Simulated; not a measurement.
Program: an electronic-structure code.

Input file:

```yaml
crystal:
  periodic: [false, false, false]
  atoms:
    - { symbol: Si, position_ang: [0.003069, -0.080315, -0.19174] }
    - { symbol: Cl, position_ang: [-0.089277, -0.130332, 1.952214] }
    - { symbol: C, position_ang: [1.804677, 0.009867, -0.744997] }
    - { symbol: H, position_ang: [2.067919, 0.638622, -1.597288] }
    - { symbol: H, position_ang: [2.415039, 0.197195, 0.164893] }
    - { symbol: H, position_ang: [2.119121, -1.003177, -0.959419] }
    - { symbol: "N", position_ang: [-0.710259, 1.479737, -0.658994] }
    - { symbol: H, position_ang: [-1.649001, 1.845741, -0.305619] }
    - { symbol: H, position_ang: [-0.074012, 2.143709, -1.179986] }
    - { symbol: "N", position_ang: [-0.831078, -1.491619, -0.811789] }
    - { symbol: H, position_ang: [-1.578965, -1.697024, -0.166316] }
    - { symbol: H, position_ang: [-0.216673, -2.266222, -0.792144] }
basis:
  gaussian: { orbitals: STO-3G }
hamiltonian:
  xc: { name: BHLYP }
md:
  timestep: 0.5
  n_steps: 25
  ensemble: nve
  temperature: 1000.0
  initial_velocities: maxwell_boltzmann
  seed: 584996
  masses: [{ species: H, mass: 3.016 }]
  temperature_schedule: [{ n_steps: 10, end_temperature: 100.0 }]
```

Command:

```bash
$ dft run input.yaml --threads 1 --pin off --max-ram 2048MiB --backend cpu --events-out ev --progress --plain --runs-dir out
```

Does this input run?

The program refused the input.

```
Error: invalid value for `md.temperature_schedule`: only applies to ensemble: nvt_langevin, nvt_nose_hoover or npt_langevin, whose set-point it moves — drop it or switch ensemble
```

The BHLYP/STO-3G dynamics run behind this (12 atoms in its input) lasted 0.04 s of wall time on one thread of AMD EPYC 9R14 (Zen 4). The host was shared, so the time is rough. The program was a development build.
